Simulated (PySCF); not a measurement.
1,4-Dioxane, C₄H₈O₂, SMILES C1COCCO1, here in the twist-boat conformation (D₂, no centre of inversion), not the chair that the real molecule takes.

Geometry optimised at PBE0-D3(BJ)/def2-SVP. The values are those of the twist-boat conformer only.

Two levels are set side by side: TDDFT-PBE/def2-SVPD (PySCF) and TDDFT-CAM-B3LYP/def2-SVPD (PySCF). Vertical, same geometry. The lowest singlet is HOMO→LUMO 100 % with PBE and HOMO→LUMO 91 % with the other functional; states are paired by order. Differences are taken from unrounded values.

```csv
quantity,TDDFT-CAM-B3LYP,TDDFT-PBE,TDDFT-PBE minus TDDFT-CAM-B3LYP
lowest singlet excitation (eV),6.95,5.63,-1.31
lowest triplet excitation (TDA) (eV),6.82,5.55,-1.27
```

A lower first singlet is the usual sign of a functional without exact exchange. Differences between two approximate levels are no errors against the true value.

Rough cost on one machine, each run with all the roots and properties that it gave: TDDFT-CAM-B3LYP against TDDFT-PBE about 7 times.
